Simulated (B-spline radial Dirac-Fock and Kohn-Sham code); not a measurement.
Photoemission from Pa at 12000 eV, detector at θ = 54.7°, φ = 180°

System: the free protactinium atom, 1s2 2s2 2p6 3s2 3p6 3d10 4s2 4p6 4d10 4f14 5s2 5p6 5d10 5f2 6s2 6p6 6d1 7s2. These are calculated numbers from a radial atomic solver; the model is Dirac-Hartree-Slater photoionisation with a Latter tail; cross sections with all multipoles, angular parameters from the dipole term and its interference with E2. Thresholds are tabulated edges, those marked * orbital energies of the model. For linearly polarised light dσ/dΩ = σ/(4π) [1 + β P₂(cos θ) + (δ + γ cos²θ) sin θ cos φ], with θ from the polarisation vector and φ the angle between the beam and the projection of the electron momentum on the plane normal to the polarisation. The dipole factor is 1 + βP₂ and the non-dipole term is the rest of the bracket. Open shells are filled statistically over j.

The run's input, task.json:

```json
{"items": [{
  "Z": 91,
  "q": 0,
  "cfg": [[1, 0, 2], [2, 0, 2], [2, 1, 6], [3, 0, 2], [3, 1, 6], [3, 2, 10], [4, 0, 2], [4, 1, 6], [4, 2, 10], [4, 3, 14], [5, 0, 2], [5, 1, 6], [5, 2, 10], [5, 3, 2], [6, 0, 2], [6, 1, 6], [6, 2, 1], [7, 0, 2]],
  "A": 231,
  "rrms": 5.6995,
  "do": "xps",
  "hv": [50.4, 60.7, 71.2, 72.5, 73.6, 76.0, 80, 86.4, 89.2, 97.9, 99.4, 100, 139.0, 143.0, 152.0, 200, 282.0, 294.0, 600, 991.0, 2150.0, 2380.0, 2410.0, 5414.7, 6000, 7950.0, 8490.0, 9251.7, 10800.0, 12000],
  "edges": {"K": 112601.0, "L1": 21105.0, "L2": 20314.0, "L3": 16733.0, "M1": 5367.0, "M2": 5001.0, "M3": 4174.0, "M4": 3611.0, "M5": 3442.0, "N1": 1387.0, "N2": 1224.0, "N3": 1007.0, "N4": 743.0, "N5": 708.0, "N6": 371.0, "N7": 360.0, "O1": 310.0, "O2": 232.0, "O3": 187.0, "O4": 94.0, "O5": 94.0}
}]}
```

Command: `python xray2_run.py task.json out`

```csv
subshell,threshold (eV),σ (kb),β,γ,δ,dipole factor,non-dipole term,dσ/dΩ (kb/sr)
3s,5367.0,3.81,1.85,0.06,-0.007,1.002,-0.010,0.301
3p1/2,5001.0,5.35,1.59,0.14,0.000,1.001,-0.039,0.409
3p3/2,4174.0,9.31,1.71,0.26,0.037,1.002,-0.100,0.668
3d3/2,3611.0,5.71,1.32,1.28,0.169,1.001,-0.486,0.234
3d5/2,3442.0,7.17,1.18,1.35,0.184,1.001,-0.517,0.276
4s,1387.0,1.13,1.86,-0.16,-0.007,1.002,+0.049,0.0944
4p1/2,1224.0,1.40,1.64,0.37,-0.004,1.001,-0.098,0.101
4p3/2,1007.0,2.33,1.77,0.51,0.032,1.002,-0.165,0.155
4d3/2,743.0,1.28,1.34,1.47,0.144,1.001,-0.518,0.0492
4d5/2,708.0,1.60,1.15,1.48,0.171,1.001,-0.542,0.0585
4f5/2,371.0,0.179,0.77,1.77,0.441,1.001,-0.843,0.00224
4f7/2,360.0,0.213,0.73,1.74,0.461,1.001,-0.852,0.00253
5s,310.0,0.294,1.86,-0.18,-0.007,1.002,+0.055,0.0247
5p1/2,232.0,0.334,1.64,0.43,-0.004,1.001,-0.114,0.0236
5p3/2,187.0,0.541,1.77,0.57,0.030,1.002,-0.180,0.0354
5d3/2,94.00,0.243,1.34,1.51,0.139,1.001,-0.524,0.00923
5d5/2,94.00,0.301,1.14,1.50,0.168,1.001,-0.547,0.0109
5f5/2,6.96*,0.00236,0.76,1.77,0.437,1.001,-0.838,3.05e-05
5f7/2,6.10*,0.00274,0.72,1.74,0.458,1.001,-0.847,3.35e-05
6s,49.46*,0.0606,1.86,-0.18,-0.007,1.002,+0.056,0.00510
6p1/2,32.05*,0.0588,1.64,0.44,-0.005,1.001,-0.117,0.00414
6p3/2,23.24*,0.0881,1.78,0.58,0.030,1.002,-0.183,0.00574
6d3/2,4.28*,0.00180,1.34,1.51,0.138,1.001,-0.525,6.82e-05
6d5/2,3.73*,0.00203,1.14,1.50,0.168,1.001,-0.547,7.32e-05
7s,5.43*,0.00633,1.86,-0.18,-0.007,1.002,+0.056,0.000532
```
